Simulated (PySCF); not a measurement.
## Löwdin shares of the frontier orbitals

Species: CH5BN2O.
Z-matrix (Å and degrees, PBE0-D3(BJ)/def2-SVP geometry), rows numbered from 1:
```
N 
B   1  1.3882
N   2  1.4579  1  120.84
C   3  1.3645  2  126.52  1    -0.23
O   4  1.2107  3  125.37  2    -0.18
H   1  1.0152  2  120.33  3     0.18
H   1  1.0090  2  122.84  3   179.92
H   2  1.2087  1  121.86  3   179.96
H   3  1.0124  2  118.66  1   179.69
H   4  1.1173  3  113.22  2   179.80
```

The calculation used PySCF 2.14.0, density-fitted response routines, TDDFT CAM-B3LYP/def2-SVPD, vertical, gas phase, core orbitals frozen in the response.

Frontier orbitals with the atoms that hold most of them (Löwdin shares over 4%, at most four atoms; ? is withheld):

| orbital | ε (eV) | atoms |
| --- | --- | --- |
| HOMO-3 | -11.74 | B2 38%, H8 34%, N1 10%, O5 7% |
| HOMO-2 | -10.60 | N1 28%, O5 23%, N3 19%, B2 15% |
| HOMO-1 | -9.29 | ? |
| HOMO | -9.25 | ? |
| LUMO | ? | C4 29%, O5 21%, B2 18%, N3 14% |
| LUMO+1 | 0.90 | B2 50%, H9 15%, C4 11%, N3 6% |
| LUMO+2 | 1.70 | B2 19%, H7 17%, H10 13%, H9 12% |

Question: Give the leading atoms of the HOMO.

Answer: N1 (bonded to B and 2 H) 39%; N3 (bonded to B, C and H) 26%; O5 (bonded to C) 12%; B2 (bonded to 2 N and H) 8%. By element: nitrogen 65%, oxygen 12%, boron 8%.

Question: Give the leading atoms of the HOMO-1.

Answer: O5 (bonded to C) 62%; C4 (bonded to N, O and H) 13%; H10 (bonded to C) 8%; N3 (bonded to B, C and H) 7%.

Question: What is the LUMO energy, and the HOMO–LUMO gap?

Answer: ε(LUMO) = 0.69 eV; the gap is 9.94 eV (0.3651 hartree).

Question: How does S1 compare with the orbital gap of 9.94 eV?

Answer: S1 is at 5.30 eV (f = 0.0018), 4.64 eV below the gap, made of HOMO-1→LUMO (91%). Its leading pair isn't HOMO and LUMO; the energies of that pair differ by 9.97 eV. Without the coupling terms of the response equations the lowest excitation would equal the gap.

Question: One configuration dominates each of S1, S2, S3, S4 and S6. Which, and how do the shares of the two leading atoms of either orbital change from the occupied to the empty one?

Answer: 
- S1 (5.30 eV, f 0.0018), HOMO-1→LUMO (91%): O5 62% → 21%, C4 13% → 29%
- S2 (6.64 eV, f 0.168), HOMO→LUMO (91%): N1 39% → at most 14%, N3 26% → 14%, C4 at most 8% → 29%, O5 12% → 21%
- S3 (7.16 eV, f 0.0027), HOMO→LUMO+1 (91%): N1 39% → at most 6%, N3 26% → 6%, B2 8% → 50%, H9 at most 8% → 15%
- S4 (7.44 eV, f 0.0098), HOMO-1→LUMO+1 (78%): O5 62% → at most 6%, C4 13% → 11%, B2 at most 7% → 50%, H9 at most 7% → 15%
- S6 (8.18 eV, f 0.150), HOMO-2→LUMO (86%): N1 28% → at most 14%, O5 23% → 21%, C4 at most 15% → 29%

The run took 48 s on x86-64 server, one thread, no GPU (shared host).

One conformer stands for the species.
